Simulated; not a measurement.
The numbers below are computed, except where a source is named.
The francium ion Fr49+, configuration [Kr] 4d1 7p1 (not the ground configuration). Code: a radial shooting solver on a logarithmic mesh with Libxc functionals. Model: scalar-relativistic Kohn-Sham, r2SCAN, spin-polarised, spherical densities, finite nucleus; open shells are filled with parallel spins first (spin-orbit coupling, left out, can overturn this in heavy ions); meta-GGA in the generalised Kohn-Sham scheme; Fermi nuclear charge, rms radius 5.6951 fm.

Normalised radial functions P(r) = r R(r), r in bohr:

| r | 4s up | 4d up | 7p up |
|---|---|---|---|
| 0.0007654 | 0.2308 | 0.0000 | 0.0025 |
| 0.00116 | 0.3056 | 0.0001 | 0.0049 |
| 0.001759 | 0.3951 | 0.0002 | 0.0095 |
| 0.002666 | 0.4921 | 0.0007 | 0.0185 |
| 0.004042 | 0.5765 | 0.0022 | 0.0357 |
| 0.006127 | 0.6065 | 0.0066 | 0.0671 |
| 0.009287 | 0.5125 | 0.0194 | 0.1209 |
| 0.01408 | 0.2138 | 0.0551 | 0.2022 |
| 0.02134 | -0.3047 | 0.1477 | 0.2964 |
| 0.03261 | -0.8351 | 0.3645 | 0.3367 |
| 0.04943 | -0.7929 | 0.7538 | 0.1902 |
| 0.07494 | 0.2369 | 1.2005 | -0.1951 |
| 0.1136 | 1.3101 | 1.1556 | -0.4487 |
| 0.1722 | 0.3591 | -0.0588 | 0.0622 |
| 0.261 | -1.8266 | -1.7252 | 0.5549 |
| 0.3957 | -1.7165 | -1.7283 | -0.4875 |
| 0.5998 | -0.3688 | -0.5027 | 0.0368 |
| 0.9093 | -0.0134 | -0.0306 | 0.4605 |
| 1.378 | 0.0000 | -0.0002 | -1.2246 |
| 2.106 | 0.0000 | 0.0000 | -0.1754 |
| 3.193 | 0.0000 | 0.0000 | -0.0008 |

4s up: eigenvalue -3295.3 eV, 3 radial nodes at r = 0.0170, 0.0697, 0.184 bohr, <r> = 0.319 bohr, 90 % of the charge inside 0.451 bohr. 4d up: eigenvalue -2692.3 eV, 1 radial node at r = 0.170 bohr, <r> = 0.328 bohr, 90 % of the charge inside 0.477 bohr. 7p up: eigenvalue -818.65 eV, 5 radial nodes at r = 0.0620, 0.167, 0.338, 0.595, 0.988 bohr, <r> = 1.22 bohr, 90 % of the charge inside 1.66 bohr.

The run behind this needed 0.18 s (wall time) on one thread (processor not recorded).
